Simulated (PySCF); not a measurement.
CH12N2Si3. Atoms are numbered in the order given.

```xyz
18

C     -1.3976    -1.2873    -1.3639
Si    -1.1425    -0.0748     0.0423
N     -0.8177    -0.9028     1.5292
N     -2.6068     0.8609     0.1248
Si     0.8604     1.1168    -0.3268
Si     2.6493    -0.3290     0.1262
H     -2.2682    -1.9320    -1.1608
H     -1.5719    -0.7712    -2.3211
H     -0.5130    -1.9318    -1.4780
H     -0.1855    -0.5076     2.2149
H     -1.5444    -1.4515     1.9779
H     -3.0904     1.0940    -0.7363
H     -2.6708     1.6309     0.7824
H      0.9834     2.3180     0.5662
H      0.9562     1.6029    -1.7428
H      2.4819    -1.5969    -0.6513
H      3.9863     0.2541    -0.2120
H      2.6522    -0.6743     1.5835
```
Charge 0, spin multiplicity 1.

Geometry optimised at PBE0-D3(BJ)/def2-SVP. The structure was generated by enumeration, and PubChem lists no compound with its InChIKey, so it may never have been made. One conformer was computed; it need not be the lowest.

The numbers are results of PySCF with M06-2X/def2-TZVP, not measurements.

ESP charges are fitted to the potential on shells at 1.4 to 2.0 van der Waals radii. Atomic charges (e):

```
atom  Mulliken  meta-Löwdin  ESP fit
----  --------  -----------  -------
C1           ?        -0.62    -0.66
Si2       0.53         0.95     1.08
N3           ?        -0.75    -1.17
N4           ?        -0.76    -1.07
Si5          ?         0.04    -0.22
Si6       0.05         0.23     0.24
H7        0.16         0.12     0.18
H8        0.15         0.12     0.13
H9        0.16         0.13     0.15
H10          ?         0.23     0.41
H11          ?         0.23     0.43
H12          ?         0.23     0.38
H13          ?         0.23     0.37
H14      -0.01        -0.08    -0.01
H15      -0.01        -0.07    -0.01
H16      -0.02        -0.08    -0.07
H17      -0.02        -0.08    -0.07
H18      -0.03        -0.09    -0.08
```

What belongs in the gaps? (Estimate from the structure and the level; the computed values follow.)


- C1, Mulliken: -0.56
- N3, Mulliken: -0.68
- N4, Mulliken: -0.67
- Si5, Mulliken: -0.06
- H10, Mulliken: 0.26
- H11, Mulliken: 0.25
- H12, Mulliken: 0.25
- H13, Mulliken: 0.25

Computed Mayer and Wiberg (Löwdin basis) orders of the bonds:
| bond | Mayer | Wiberg |
|---|---|---|
| C1–Si2 | 0.96 | 1.17 |
| Si2–N3 | 1.11 | 1.48 |
| Si2–N4 | 1.09 | 1.47 |
| Si2–Si5 | 0.94 | 0.99 |
| Si5–Si6 | 0.95 | 1.17 |
| C1–H7 | 0.94 | 0.90 |
| C1–H8 | 0.94 | 0.90 |
| C1–H9 | 0.94 | 0.90 |
| N3–H10 | 0.91 | 0.95 |
| N3–H11 | 0.91 | 0.95 |
| N4–H12 | 0.91 | 0.96 |
| N4–H13 | 0.92 | 0.96 |
| Si5–H14 | 0.95 | 0.93 |
| Si5–H15 | 0.95 | 0.93 |
| Si6–H16 | 0.95 | 0.96 |
| Si6–H17 | 0.96 | 0.96 |
| Si6–H18 | 0.95 | 0.96 |
